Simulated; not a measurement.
The numbers below are computed, except where a source is named.
The chlorine ion Cl4+, configuration [Ne] 3s2 3p1. Level of theory: non-relativistic Kohn-Sham, PBE, spin-polarised, spherical densities, point nucleus; open shells are filled with parallel spins first (a radial shooting solver on a logarithmic mesh with Libxc functionals).

Unscreened Slater integrals over Kohn-Sham orbitals (hartree). They are taken over the spin-up orbitals. Empty in this configuration: 3d.

F0(3p,3p): 0.62365
F2(3p,3p): 0.32022
F0(3p,3s): 0.64254
G1(3p,3s): 0.43230
F0(3p,2p): 0.83894
F2(3p,2p): 0.16338
G0(3p,2p): 0.067362
G2(3p,2p): 0.068330
F0(3p,2s): 0.82614
G1(3p,2s): 0.051842
F0(3p,3d): 0.58895
F2(3p,3d): 0.29570
G1(3p,3d): 0.36767
G3(3p,3d): 0.22794
F0(3s,3s): 0.66368
F0(3s,2p): 0.87518
G1(3s,2p): 0.073019
F0(3s,2s): 0.86533
G0(3s,2s): 0.058259
F0(3s,3d): 0.60588
G2(3s,3d): 0.28630
F0(2p,2p): 2.2617
F2(2p,2p): 1.0511
F0(2p,2s): 2.1262
G1(2p,2s): 1.2543
F0(2p,3d): 0.74407
F2(2p,3d): 0.12895
G1(2p,3d): 0.085707
G3(2p,3d): 0.048303
F0(2s,2s): 2.0368
F0(2s,3d): 0.74274
G2(2s,3d): 0.072209
F0(3d,3d): 0.56163
F2(3d,3d): 0.28155
F4(3d,3d): 0.18021

Derived for the open shells (J is the average intra-shell exchange parameter used in DFT+U). 3p: J = F2/5 = 0.06404 hartree.

Run time: the calculation behind this took 0.14 s (wall time) on one thread (processor not recorded).
